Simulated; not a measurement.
Reactions of BClH6Si2 (`[SiH3]B[SiH2]Cl`).

Isolated molecules relaxed with PBE0-D4/def2-TZVP; ΔE leaves out vibrations. CCSD(T)/CBS adds triple-zeta CCSD(T) − MP2 to the extrapolated MP2 energy (def2 sets, frozen cores). This one scheme is used for every species. DFT in def2-TZVPP. def2 core potentials past Kr. For Se, Sn outer-core shells are correlated without core-valence functions, which leaves a few kJ/mol of doubt a bond. Scalar relativity is left out up to krypton. One conformer a species, not always the lowest.

```csv
reaction,HF/CBS(def2) (kcal/mol),ωB97M-V (kcal/mol),CCSD(T)/CBS(def2) (kcal/mol)
`[SiH3]B[SiH2]Cl` → `[SiH3][SiH2]BCl`,-2.0,-5.6,-5.9
`[SiH3]B[SiH2]Cl` + `[CH3][SnH2][SeH]` → `[CH3][SnH2][BH][SiH3]` + `Cl[SiH2][SeH]`,6.5,3.6,3.4
`[SiH3]B[SiH2]Cl` + `C[SiH](S)CO` → `OCB[SiH3]` + `C[SiH](S)[SiH2]Cl`,-6.1,-6.0,-6.1
`[SiH3]B[SiH2]Cl` + `B[SiH](C)S` → `C[SiH](S)[SiH2]Cl` + `BB[SiH3]`,-8.4,-13.1,-11.8
`[SiH3]B[SiH2]Cl` + H₂ → `[SiH3]B[SiH3]` + HCl,15.5,18.2,18.1
`[SiH3]B[SiH2]Cl` + `[NH2][Al]([OH])[F]` → `FB[SiH3]` + `[NH2][Al]([OH])[SiH2]Cl`,7.5,6.0,7.5
`[SiH3]B[SiH2]Cl` + `O[CH2][AlH][Cl]` → `[SiH3]O[CH2][AlH][Cl]` + `B[SiH2]Cl`,-28.2,-25.5,-25.2
`[SiH3]B[SiH2]Cl` + HCl → `[SiH3]BCl` + `[SiH3]Cl`,-28.1,-26.5,-25.6
`[SiH3]B[SiH2]Cl` + dimethylamine → `CN(C)B[SiH3]` + `[SiH3]Cl`,-38.8,-42.7,-42.3
`[SiH3]B[SiH2]Cl` + H–F → `F[SiH2]B[SiH3]` + HCl,-11.2,-8.1,-7.2
```

Largest T1 diagnostic: 0.015, for `BB[SiH3]`.

Wall times of runs on species here (2 to 15 atoms): PBE0-D4/def2-TZVPP single point (25 runs), 0.05 to 8.5 s each; PBE0-D4/def2-TZVP vibrational analysis (19 runs), 0.15 s to 5.8 min each. They ran on 2 to 4 threads of various AMD EPYC, Arm Neoverse and Intel Xeon processors (where recorded). Some hosts were shared with other jobs. The program was a development build.
